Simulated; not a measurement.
A set of 12 reactions (substitution), with CCSD(T)/CBS values in kJ/mol:

```tsv
reaction	ΔE
`N=CC1CO1` + `C[SeH]` → `C[Se]C=N` + `C1CO1`	16.4
`BC=C` + CH₃NH₂ → `C=CNC` + BH₃	63.0
`CCNBN` + `O[SiH](Br)O[SiH3]` → `CO[SiH](Br)O[SiH3]` + `CNBN`	63.4
`CB1C[SiH2]1` + `[NH2][Al]([F])[F]` → `C[NH][Al]([F])[F]` + `B1C[SiH2]1`	92.4
`N#C[Si](F)(F)C#N` + `BO` → `BOC#N` + `N#C[SiH](F)F`	127.1
`[CH3][Ge]([CH3])([CH3])[Cl]` + `OB(F)Br` → `COB(F)Br` + `[CH3][GeH]([CH3])[Cl]`	93.6
`C#C/C=C\[SiH3]` + `COC(=O)O` → `C#COC(=O)OC` + `C=C[SiH3]`	121.2
`[CH3][Sb]([NH2])[SiH3]` + `C#CO` → `C#COC` + `[NH2][SbH][SiH3]`	71.8
`BC(C)Cl` + `N[Si](F)(F)F` → `CN[Si](F)(F)F` + `BCCl`	62.4
`CCCCc1ccccc1` + `[CH3][In]([OH])[Cl]` → `CC[O][In]([CH3])[Cl]` + `CCc1ccccc1`	37.0
`[CH3][GeH]([OH])[F]` + `N[CH2][GeH3]` → `CN[CH2][GeH3]` + `[OH][GeH2][F]`	75.0
`C[SiH2]O` + `FB(F)[SeH]` → `C[Se]B(F)F` + `O[SiH3]`	49.0
```

Program: an electronic-structure code. Geometries: PBE0-D4/def2-TZVP. ΔE: electronic, gas phase. CCSD(T)/CBS adds triple-zeta CCSD(T) − MP2 to the extrapolated MP2 energy (def2 sets, frozen cores). This one scheme is used for every species. Functionals use def2-TZVPP. B3LYP here is the variant with VWN-RPA as its local correlation; programs differ in this. def2 core potentials past Kr. For Br, Ge, In, Sb, Se outer-core shells are correlated without core-valence functions, which leaves a few kJ/mol of doubt a bond. Scalar relativity is left out up to krypton. Each species was taken in one conformer, which may not be the lowest. Close contacts that the SMILES don't draw, and that count in the energies: Cl···B 2.13 Å in `BC(C)Cl`.

Task: Give the mean, mean absolute and largest difference (level minus CCSD(T)/CBS, kJ/mol) for: PBE0-D4, B3LYP-D4, ωB97X-V, PBE, r2SCAN, PBE0, B3LYP, HF/def2-TZVPP, SCS-MP2/def2-TZVPP, CCSD/def2-TZVPP, CCSD(T)/def2-TZVPP, MP2/def2-QZVPP, HF/CBS(def2), MP2/CBS(def2). (An estimate is asked.)

Result: Computed: 
| level | mean | mean absolute | largest |
| --- | --- | --- | --- |
| PBE0-D4 | -3.4 | 4.3 | -15.1 |
| B3LYP-D4 | -7.2 | 7.2 | -12.3 |
| ωB97X-V | -6.4 | 6.7 | -13.2 |
| PBE | -5.6 | 6.4 | -18.3 |
| r2SCAN | -3.0 | 5.2 | -11.6 |
| PBE0 | -4.0 | 4.7 | -17.1 |
| B3LYP | -8.1 | 8.1 | -17.6 |
| HF/def2-TZVPP | -10.9 | 13.0 | -31.7 |
| SCS-MP2/def2-TZVPP | -2.4 | 2.5 | -5.7 |
| CCSD/def2-TZVPP | -2.5 | 3.0 | -8.3 |
| CCSD(T)/def2-TZVPP | -1.7 | 1.9 | -6.2 |
| MP2/def2-QZVPP | 3.1 | 4.5 | 7.7 |
| HF/CBS(def2) | -11.2 | 13.3 | -32.3 |
| MP2/CBS(def2) | 3.9 | 5.1 | 8.4 |

The largest T1 diagnostic in the set is 0.016, for `BOC#N` (customary mark 0.02).

CCSD(T)/CBS is a level of theory with its own doubt, and the functionals carry their triple-zeta basis error, so these figures describe this set and don't rank the functionals.

Wall-clock times of runs on species here (4 to 24 atoms): PBE0-D4/def2-TZVPP single point (48 runs), 0.45 to 16 s each on 2 to 6 threads, plus one NVIDIA H100 GPU for 5 of the runs; wB97X-V/def2-TZVPP single point (48 runs), 1.1 to 17 s each on 2 to 6 threads, plus one NVIDIA H100 GPU for 5 of the runs; CCSD(T)/def2-QZVPP single point (9 runs), 3.1 s to 2.7 min each on 2 to 4 threads, plus one NVIDIA H100 GPU for 6 of the runs; PBE0-D4/def2-TZVP vibrational analysis (39 runs), 3.5 s to 4.4 min each on 2 to 4 threads, plus one NVIDIA H100 GPU for one of the runs. They ran on various AMD EPYC, Arm Neoverse and Intel Xeon processors (where recorded). Some hosts and some GPUs were shared, so the times are rough. The program was a development build.
